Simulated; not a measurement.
The same path of ClH + ClH5OW (10 atoms, charge 0, multiplicity 1) was run twice with different band settings. Lost on the way: W1–H2, Cl9–H10. Made: W1–Cl9, H2–H10.

Theory: RKS CAM-B3LYP-D4/def2-SVP.

Relaxed end points:

```xyz
10
Properties=species:S:1:pos:R:3
W -0.163 -0.421 -0.164
H -0.182 -0.121 1.490
H 1.290 -0.807 0.586
H 0.768 0.835 0.411
Cl -2.250 -1.227 0.368
H 0.607 -1.844 -0.634
O -0.027 0.610 -1.711
H 0.220 1.535 -1.841
Cl -1.815 2.509 0.588
H -1.281 2.087 1.684
```

```xyz
10
Properties=species:S:1:pos:R:3
W -0.413 0.503 -0.612
H -0.851 -0.602 3.659
H 1.148 0.823 -0.018
H 0.613 1.787 -0.990
Cl -2.584 -0.406 -0.810
H 0.234 -0.604 0.449
O 0.272 -0.226 -2.135
H 0.829 -0.188 -2.922
Cl -1.109 2.045 0.918
H -0.972 0.024 3.238
```

Common settings: spring 5.0 eV/Å²; optimiser quadratic models (default); start path through a guess of the saddle point; force threshold 0.05 eV/Å; iteration limit 60; end points relaxed.

| run | movable images | climbing image |
| --- | --- | --- |
| 1 | 5 | yes |
| 2 | 1 | no |

(1) What does each run give, and how far can it be trusted?

## Answers

(1) Run 1: converged after 38 iterations, highest image 0.436 eV above the first end. A vibrational analysis at the climbing image gives one clearly imaginary mode, 653i cm⁻¹: a first-order saddle point.
Run 2: converged after 21 iterations, highest image 0.000 eV above the first end. The highest image is an end point: on this band no image between the ends rises above it. So few images can step over the top or miss a turn of the path.
The orbitals stay closed-shell, which can raise the energy where a bond breaks towards radicals; this wasn't checked here.

Wall time of the runs: CAM-B3LYP-D4/def2-SVP relaxation (2 runs, 10 atoms), 28 to 47 s each; CAM-B3LYP-D4/def2-SVP vibrational analysis, 95 s; CAM-B3LYP-D4/def2-SVP path search (2 runs, 10 atoms), 63 s to 7.7 min each. They ran on 4 threads of Arm Neoverse V2. Launch command: `dft run input.yaml --threads 4 --pin off --max-ram 5120MiB --backend cpu --events-out ev --progress --plain --runs-dir out`. This isn't a like-for-like benchmark. The hosts were shared, and the program was a development build.
